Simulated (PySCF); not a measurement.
An unknown is described by computed data only.

Formula: C5H4N2.

- UV, first state: lowest singlet excitation: 7.61 eV (163 nm, f = 0.443) [TDDFT CAM-B3LYP/def2-SVPD]
- Triplet: lowest triplet excitation (Tamm–Dancoff): 4.51 eV [TDA CAM-B3LYP/def2-SVPD]
- Dipole: 4.62 D [CAM-B3LYP/def2-SVPD]
- Polarisability: 64.0 au [CAM-B3LYP/def2-SVPD]
- Rotational structure: rotational constants A, B, C: 2.970, 2.631, 1.488 GHz [GFN2-xTB]
- XPS: C1s 291.5, C1s 291.9, C1s 292.9 (×2), C1s 294.1, N1s 405.8 (×2) eV [ΔSCF SCAN, pcX-2 on the ionised atom, pcseg-1 elsewhere, spin-free X2C]

Gas-phase values; electronic properties from PySCF, density fitting. Levels stand in brackets. The structure is a single GFN2-xTB conformer in the gas phase; no vibrational or solvent corrections.

Q: Give a SMILES that accounts for the data.

A: Numbering: `[CH2:1]=[CH:2][CH:3]([C:4]#[N:5])[C:6]#[N:7]`. Its formula, C5H4N2, gives 5 degrees of unsaturation: 0 rings and 5 π bonds in the structure found. The core levels belong to: C1s 291.5 eV, terminal =CH2 carbon [C1]; C1s 291.9 eV, alkene CH carbon [C2]; C1s 292.9 eV, nitrile carbon [C4/C6]; C1s 294.1 eV, sp3 carbon next to a nitrile [C3]; N1s 405.8 eV, nitrile nitrogen [N5/N7]. The optimised geometry has point group Cs and is an asymmetric top. Structure: `C=CC(C#N)C#N`. Computed isomers that give other values at the same levels: `C#Cc1cnc[nH]1` (rotational constant A: 9.620 GHz; this holds for the one conformer computed); `[H]/N=C\C=C=CC#N` (lowest singlet excitation: 4.64 eV (267 nm, f = 0.003)); `C/C(C#N)=C/C#N` (rotational constant A: 4.190 GHz; this holds for the one conformer computed). The assignments are read from this structure; whether some other isomer fits the data as well wasn't checked.

Conformer computed: `[CH2:1]=[CH:2][CH:3]([C:4]#[N:5])[C:6]#[N:7]`: C1–C2–C3–C4 -120°.

Time and hardware: 5 timed runs behind this (inputs of 11 atoms) took 12 to 45 s of wall time each (median 22 s), on one thread of Arm Neoverse V1 (where recorded). Some hosts were shared with other jobs, which can slow a run.
